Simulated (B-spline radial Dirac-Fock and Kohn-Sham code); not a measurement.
Cf⁷⁺: non-radiative channels of the 3s vacancy

System: californium as Cf⁷⁺, configuration 1s2 2s2 2p6 3s2 3p6 3d10 4s2 4p6 4d10 4f14 5s2 5p6 5d10 5f5 6s2 6p6.

Input of the calculation (task.json; shells as n, l, electrons):

```json
{"items": [{
  "Z": 98,
  "q": 7,
  "cfg": [[1, 0, 2], [2, 0, 2], [2, 1, 6], [3, 0, 2], [3, 1, 6], [3, 2, 10], [4, 0, 2], [4, 1, 6], [4, 2, 10], [4, 3, 14], [5, 0, 2], [5, 1, 6], [5, 2, 10], [5, 3, 5], [6, 0, 2], [6, 1, 6]],
  "A": 251,
  "rrms": 5.8435,
  "do": ["binding", "quiet", "decay"],
  "holes": ["K", "L1", "L2", "L3", "M1", "M2", "M3", "M4", "M5", "N1", "N2", "N3", "N4", "N5", "N6", "N7"]
}]}
```

Command: `python xray_run.py task.json out`

Method: a relativistic independent-particle model: LDA orbitals of the hole state, radiative multipoles to third order, Auger rates from the Coulomb interaction with a continuum orbital, Dirac-Fock energies. Computed with a radial atomic solver. Kinetic energies are configuration averages from the vacuum level; the two-hole energies are estimated from single-hole states.

```
transition  kinetic energy (eV)  width (meV)  share (%)
   M1-M2O3                 6.64          411        2.1
   M1-M2O4                129.6          241        1.2
   M1-M2O5                143.3          308        1.6
   M1-M3N3                169.6          660        3.3
   M1-M4N1                277.8          549        2.8
   M1-M5N1                514.9          740        3.7
   M1-M3N5                529.5          527        2.7
   M1-M3N6                924.9         4320       21.9
   M1-M3N7                942.5         5130       26.0
   M1-M5N3               1044.8          260        1.3
   M1-M3O1               1066.8          236        1.2
   M1-M3O2               1147.4          250        1.3
   M1-M5N4               1343.5          252        1.3
   M1-M5N5               1406.4          331        1.7
   M1-M5N6               1801.5          260        1.3
   M1-M5N7               1820.1          376        1.9
```

Coster-Kronig rates are the weakest part of this model and often come out 1.5 to 2.5 times too large. The listed channels hold 75 % of the non-radiative rate. Summed by principal shells, of 19.7 eV in all: MMN 74.7 %, MMO 13.8 %, MNN 6.7 %, MMP 2.3 %, MNO 2.0 %, MNP 0.3 %.
